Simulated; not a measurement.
Bk74+, 23 electrons, occupied as [Ar] 3d5 (the NIST ground configuration). Calculated with a radial shooting solver on a logarithmic mesh with Libxc functionals: scalar-relativistic Kohn-Sham, SCAN, spin-polarised, spherical densities, finite nucleus; open shells are filled with parallel spins first (spin-orbit coupling, left out, can overturn this in heavy ions); meta-GGA in the generalised Kohn-Sham scheme; Fermi nuclear charge, rms radius 5.82 fm (estimated from 0.836 A^(1/3) + 0.57 fm).

Normalised radial functions P(r) = r R(r), r in bohr:

```
   r/bohr * 2p up, o 2p down (the largest magnitude, 4.31, reaches the edge; | marks zero, & curves that meet)
0.0007122 &
0.0008839 |&
 0.001097 |&
 0.001362 |&
  0.00169 |&
 0.002081 | &
 0.002582 |  &
 0.003205 |   &
 0.003977 |    &
 0.004936 |      &
 0.006078 |         &
 0.007543 |            &
 0.009362 |                 &
  0.01162 |                      &
  0.01442 |                             &
   0.0179 |                                    &
  0.02204 |                                           &
  0.02735 |                                                  &
  0.03394 |                                                      &
  0.04212 |                                                      &
  0.05228 |                                                  &
  0.06489 |                                         &
  0.07989 |                             o*
  0.09915 |                  &
   0.1231 |        &
   0.1527 |   &
   0.1895 |&
   0.2352 &
   0.2896 &
   0.3595 &
   0.4461 &
```

2p up: eigenvalue -26357 eV, 0 radial nodes, <r> = 0.0497 bohr, 90 % of the charge inside 0.0813 bohr. 2p down: eigenvalue -26322 eV, 0 radial nodes, <r> = 0.0496 bohr, 90 % of the charge inside 0.0812 bohr.

The calculation behind this took 0.13 s on one thread (processor not recorded).
